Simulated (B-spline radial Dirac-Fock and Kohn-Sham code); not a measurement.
Md³⁺: non-radiative channels of the N3 vacancy

System: mendelevium as Md³⁺, [Rn] 5f12, inside a Watson sphere of charge -3 and radius 2.4 Å (a model of the Madelung potential; inside it an electron's potential energy is raised by 18.0 eV).

Input of the calculation (task.json; shells as n, l, electrons):

```json
{"items": [{
  "Z": 101,
  "q": 3,
  "cfg": [[1, 0, 2], [2, 0, 2], [2, 1, 6], [3, 0, 2], [3, 1, 6], [3, 2, 10], [4, 0, 2], [4, 1, 6], [4, 2, 10], [4, 3, 14], [5, 0, 2], [5, 1, 6], [5, 2, 10], [5, 3, 12], [6, 0, 2], [6, 1, 6]],
  "A": 258,
  "rrms": 5.8921,
  "watson": [-3, 2.4],
  "do": ["binding", "quiet", "decay"],
  "holes": ["K", "L1", "L2", "L3", "M1", "M2", "M3", "M4", "M5", "N1", "N2", "N3", "N4", "N5", "N6", "N7"]
}]}
```

Launch: `python xray_run.py task.json out`

Level of theory: independent-particle radiative and Coulomb Auger rates from relativistic LDA hole-state orbitals, with Dirac-Fock energies; an atomic code on a B-spline grid. Kinetic energies are configuration averages from the vacuum level; the two-hole energies are estimated from single-hole states.

```tsv
transition	kinetic energy (eV)	width (meV)	share (%)
N3-N5O3	57.19	1410	14.8
N3-N4O4	116.1	213	2.2
N3-N4O5	131.2	311	3.3
N3-N5O4	185.6	1320	13.8
N3-N5O5	201.9	1570	16.4
N3-N4O6	275.2	68.4	0.7
N3-N6O1	–	121	1.3
N3-N5P1	288.4	254	2.7
N3-N7O1	–	285	3.0
N3-N5P2	317.8	235	2.5
N3-N5P3	336.8	197	2.1
N3-N5O6	345.4	192	2.0
N3-N5O7	348.0	235	2.5
N3-N7O2	–	200	2.1
N3-N6O3	–	553	5.8
N3-N7O3	–	668	7.0
N3-N6O5	–	80.4	0.8
N3-N7O5	–	113	1.2
N3-N7O7	–	80.0	0.8
N3-O3O3	812.5	78.0	0.8
N3-O3O4	940.6	98.3	1.0
N3-O3O5	957.5	129	1.4
N3-O3O6	1098.4	71.7	0.7
N3-O3O7	1101.1	86.2	0.9
```

A dash stands for an energy that rests on an unreliable hole state.

Coster-Kronig rates are the weakest part of this model and often come out 1.5 to 2.5 times too large. The listed channels hold 90 % of the non-radiative rate. Summed by principal shells, of 9.57 eV in all: NNO 80.3 %, NNP 10.9 %, NOO 7.1 %, NOP 1.1 %, NNN 0.6 %.
